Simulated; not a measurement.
Results of a calculation; reference values are marked as such.
Fm8+, configuration [Rn] 5f6. Code: a radial shooting solver on a logarithmic mesh with Libxc functionals. Model: scalar-relativistic Kohn-Sham, SCAN, spin-polarised, spherical densities, finite nucleus; open shells are filled with parallel spins first (spin-orbit coupling, left out, can overturn this in heavy ions); meta-GGA in the generalised Kohn-Sham scheme; Fermi nuclear charge, rms radius 5.89 fm (estimated from 0.836 A^(1/3) + 0.57 fm).

Normalised radial functions P(r) = r R(r), r in bohr:

r,5d up,5d down
0.0006681,0.0000,0.0000
0.0007715,0.0000,0.0000
0.000891,0.0000,0.0000
0.001029,0.0000,0.0000
0.001188,0.0001,0.0001
0.001373,0.0001,0.0001
0.001572,0.0001,0.0001
0.001816,0.0002,0.0002
0.002097,0.0003,0.0003
0.002422,0.0004,0.0004
0.002797,0.0006,0.0006
0.00323,0.0009,0.0009
0.003731,0.0014,0.0014
0.004309,0.0020,0.0020
0.004976,0.0029,0.0029
0.005747,0.0042,0.0042
0.006637,0.0060,0.0060
0.007665,0.0087,0.0087
0.008852,0.0125,0.0125
0.01022,0.0178,0.0178
0.01181,0.0253,0.0254
0.01363,0.0358,0.0358
0.01562,0.0492,0.0493
0.01804,0.0683,0.0684
0.02083,0.0937,0.0938
0.02406,0.1269,0.1271
0.02779,0.1692,0.1695
0.03209,0.2214,0.2217
0.03706,0.2833,0.2837
0.0428,0.3531,0.3535
0.04943,0.4263,0.4268
0.05709,0.4954,0.4960
0.06593,0.5482,0.5489
0.07614,0.5696,0.5702
0.08794,0.5421,0.5426
0.1016,0.4506,0.4509
0.1173,0.2863,0.2863
0.1355,0.0540,0.0535
0.1552,-0.2077,-0.2085
0.1792,-0.4844,-0.4855
0.207,-0.7023,-0.7034
0.239,-0.7977,-0.7984
0.2761,-0.7210,-0.7209
0.3188,-0.4585,-0.4572
0.3682,-0.0410,-0.0386
0.4252,0.4501,0.4544
0.4911,0.9103,0.9139
0.5672,1.2453,1.2471
0.655,1.3873,1.3834
0.7564,1.3283,1.3211
0.8736,1.1166,1.1129
1.009,0.8317,0.8336
1.165,0.5490,0.5529
1.346,0.3194,0.3267
1.542,0.1693,0.1773
1.78,0.0741,0.0809
2.056,0.0279,0.0316
2.375,0.0087,0.0100
2.743,0.0021,0.0025
3.167,0.0004,0.0005
3.658,0.0001,0.0001
4.224,0.0000,0.0000

5d up: eigenvalue -273.20 eV, 2 radial nodes at r = 0.139, 0.373 bohr, <r> = 0.726 bohr, 90 % of the charge inside 1.05 bohr. 5d down: eigenvalue -267.86 eV, 2 radial nodes at r = 0.139, 0.373 bohr, <r> = 0.727 bohr, 90 % of the charge inside 1.05 bohr.

Empty levels of this run are not shown, since the potential may be unsettled where no density lies.

The calculation behind this took 0.36 s of wall time on one thread (processor not recorded).
